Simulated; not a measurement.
Reaction (redistribution): `[CH3][AlH][SiH2]S` + `F[SiH2][SiH](F)F` → `[CH3][AlH][SiH2]F` + `F[SiH2][SiH](F)S`

Gas-phase electronic energies from the program, PBE0-D4/def2-TZVP geometries. CCSD(T)/CBS is the MP2 limit (def2-TZVPP, def2-QZVPP) plus CCSD(T) − MP2 in def2-TZVPP, frozen cores. DFT in def2-TZVPP. B3LYP here is the variant with VWN-RPA as its local correlation; programs differ in this. Each species was taken in one conformer, which may not be the lowest.

`[CH3][AlH][SiH2]S`:

```xyz
11

C    -1.763    1.537   -0.363
Al    0.104    1.010   -0.150
Si    0.711   -1.340    0.264
S     2.853   -1.439    0.419
H    -2.469    0.714   -0.237
H    -2.024    2.323    0.354
H    -1.922    1.966   -1.359
H     1.256    2.102   -0.247
H     0.239   -2.241   -0.830
H     0.086   -1.867    1.514
H     2.929   -2.764    0.635
```

`F[SiH2][SiH](F)F`:

```xyz
8

F    -1.351    0.945    1.577
Si   -0.975    0.686    0.040
Si    0.974   -0.634   -0.039
F     0.661   -2.092    0.516
F     1.390   -0.786   -1.569
H    -0.736    2.001   -0.607
H    -2.113   -0.001   -0.618
H     2.150   -0.119    0.701
```

`[CH3][AlH][SiH2]F`:

```xyz
10

C     0.666    0.014   -1.808
Al   -0.281    0.813   -0.302
Si   -0.492   -0.403    1.839
F     0.227   -1.848    1.753
H     0.235   -0.961   -2.061
H     1.711   -0.178   -1.542
H     0.654    0.637   -2.705
H    -0.942    2.260   -0.392
H     0.134    0.319    2.986
H    -1.911   -0.654    2.232
```

`F[SiH2][SiH](F)S`:

```xyz
9

F     1.772   -0.132   -1.155
Si    0.173   -0.175   -1.325
Si   -0.735   -0.109    0.839
F    -0.798   -1.596    1.436
S     0.476    1.179    2.008
H    -0.241    1.025   -2.095
H    -0.173   -1.406   -2.080
H    -2.105    0.451    0.915
H     1.630    0.763    1.455
```

| level | ΔE (eV) |
| --- | --- |
| r2SCAN-D4 | 0.13 |
| r2SCAN | 0.14 |
| PBE0 | 0.15 |
| B3LYP | 0.14 |
| HF/def2-TZVPP | 0.20 |
| CCSD(T)/def2-TZVPP | 0.17 |
| MP2/def2-QZVPP | 0.17 |
| SCS-MP2/def2-QZVPP | 0.17 |

Task: What does CCSD(T)/CBS give? (An estimate is asked.)

Result: the program gave: +0.16 eV. The listed levels differ from it by -0.03, -0.02, -0.01, -0.02, 0.04, 0.01, 0.01, 0.01 eV.

Largest T1 diagnostic among the species: 0.012.

CCSD(T)/CBS has its own doubt, a few kJ/mol and more with outer-core shells, so smaller differences from it don't rank the levels.

Wall times of runs on species here (8 to 11 atoms): PBE0-D4/def2-TZVPP single point (4 runs), 1.8 to 3.9 s each; r2SCAN-D4/def2-TZVPP single point (4 runs), 2.5 to 6.5 s each; MP2/def2-QZVPP single point (4 runs), 9.5 to 23 s each; PBE0-D4/def2-TZVP relaxation (4 runs), 13 to 85 s each; CCSD(T)/def2-TZVPP single point (4 runs), 60 s to 2.3 min each; PBE0-D4/def2-TZVP vibrational analysis (3 runs), 64 s to 2.4 min each. They ran on 2 to 4 threads of various AMD EPYC and Arm Neoverse processors. The hosts were shared, so the times are rough. The program was a development build.
